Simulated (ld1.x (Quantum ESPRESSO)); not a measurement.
**thorium: excitation energies, all-electron against TM**

```
Element                 : Th
Generator               : ld1.x (Quantum ESPRESSO) 7.5
Type                    : norm-conserving Troullier–Martins (Kleinman–Bylander form)
Functional              : LDA (PZ)
Relativity              : non-relativistic
Frozen core             : [Xe] 4f14 5d10
Valence charge          : 12
Reference configuration : 5f0 6s2 6p6 6d2 7s1.5 7p0 (charge +0.5)
Partial waves           : 6s (bound): rc 2.25 bohr; 6p (bound): rc 3.25 bohr; 6d (bound): rc 2.45 bohr; 5f (bound, empty): rc 1.65 bohr
Local potential         : all-electron potential smoothed inside 2.50 bohr (lloc = -1)
Core correction         : none
```

Occupied shells without a wave of their own: 7s. They enter only through the test configuration that unscreens the potential.

Energies are relative to the spin-unpolarised reference configuration 5f0 6s2 6p6 6d2 7s1.5 7p0; without spin polarisation the order of configurations can differ from experiment. Spin-polarised rows fill each open shell by Hund’s rule, majority spin first.

(1) Give the all-electron excitation energy and the error of the potential for: 5f0 6s2 6p6 6d2 7s2 7p0; 5f0 6s2 6p6 6d2 7s1 7p0; 5f0 6s2 6p6 6d2 7s0 7p0; 5f0 6s2 6p5 6d2 7s2 7p0; 5f0 6s2 6p6 6d3 7s1 7p0; 5f0 6s2 6p6 6d2 7s1 7p1; 5f0 6s2 6p6 6d0 7s0 7p0; 5f0 6s2 6p6 6d2 7s1.5 7p0 (spin-polarised); 5f0 6s2 6p6 6d2 7s2 7p0 (spin-polarised).

Levels in the configuration 5f0 6s2 6p6 6d2 7s2 7p0:

```csv
level,all-electron (eV),pseudo (eV)
6s,-36.285,-36.271
6p,-23.040,-23.027
6d,-4.708,-4.699
7s,-3.704,-3.734
```

## Answers

(1)

| valence configuration | charge | ΔE all-electron (eV) | error AE − PS (meV) |
| --- | --- | --- | --- |
| 5f0 6s2 6p6 6d2 7s2 7p0 | 0 | -2.405 | +18 |
| 5f0 6s2 6p6 6d2 7s1 7p0 | +1 | 3.557 | -25 |
| 5f0 6s2 6p6 6d2 7s0 7p0 | +2 | 14.306 | -103 |
| 5f0 6s2 6p5 6d2 7s2 7p0 | +1 | 24.942 | +39 |
| 5f0 6s2 6p6 6d3 7s1 7p0 | 0 | -3.099 | -11 |
| 5f0 6s2 6p6 6d2 7s1 7p1 | 0 | -0.211 | +72 |
| 5f0 6s2 6p6 6d0 7s0 7p0 | +4 | 63.199 | -154 |
| 5f0 6s2 6p6 6d2 7s1.5 7p0 (spin-polarised) | +0.5 | -0.527 | +24 |
| 5f0 6s2 6p6 6d2 7s2 7p0 (spin-polarised) | 0 | -2.782 | +38 |

Time and hardware: the run behind this took 2.3 s (wall time) on one thread (processor not recorded).
